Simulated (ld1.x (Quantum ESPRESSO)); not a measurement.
## At (Z = 85): excitation energies, all-electron against TM

* Element: At
* Generator: ld1.x (Quantum ESPRESSO) 7.5
* Type: norm-conserving Troullier–Martins (Kleinman–Bylander form)
* Functional: PBEsol
* Relativity: fully relativistic
* Frozen core: [Xe] 4f14
* Valence charge: 17
* Reference configuration: 5d10 6s2 6p5
* Partial waves: 6p (bound): rc 2.00 bohr; 5d (bound): rc 1.05 bohr; 6s (bound): rc 1.30 bohr
* Local potential: the s channel
* Core correction: Bessel-smoothed model core inside 0.90 bohr

Open shells are filled in proportion to 2j + 1 (rel_dist='average').

Energies are relative to the spin-unpolarised reference configuration 5d10 6s2 6p5; without spin polarisation the order of configurations can differ from experiment.

```tsv
valence configuration	charge	ΔE all-electron (eV)	error AE − PS (meV)
5d10 6s2 6p3	+2	29.725	+7.0
5d10 6s2 6p2	+3	57.688	+19
5d10 6s2 6p1	+4	95.182	+38
5d9 6s2 6p5	+1	46.090	+20
5d10 6s2 6p5.3	-0.3	-1.748	+0.1
5d10 6s1 6p5	+1	23.950	-7.2
```

(1) What are ΔE and the potential's error for 5d10 6s2 6p4?

Levels in the configuration 5d10 6s2 6p5.3:

```json
{"level": "5d j=3/2", "all-electron (eV)": "-39.260", "pseudo (eV)": "-39.271"}
{"level": "5d j=5/2", "all-electron (eV)": "-35.341", "pseudo (eV)": "-35.356"}
{"level": "6s j=1/2", "all-electron (eV)": "-16.974", "pseudo (eV)": "-16.978"}
{"level": "6p j=1/2", "all-electron (eV)": "-6.686", "pseudo (eV)": "-6.687"}
{"level": "6p j=3/2", "all-electron (eV)": "-3.813", "pseudo (eV)": "-3.813"}
```

Note: ghost state, extra bound levels that the all-electron valence spectrum of the same l lacks: p1/2 at -1243.5 eV. A true bound ghost makes a file unfit for plane-wave use.

Results:

(1) ΔE = 10.735 eV all-electron; the error (AE − PS) is +1.3 meV.

Timing: the run behind this took 2.2 s of wall time on one thread (processor not recorded).
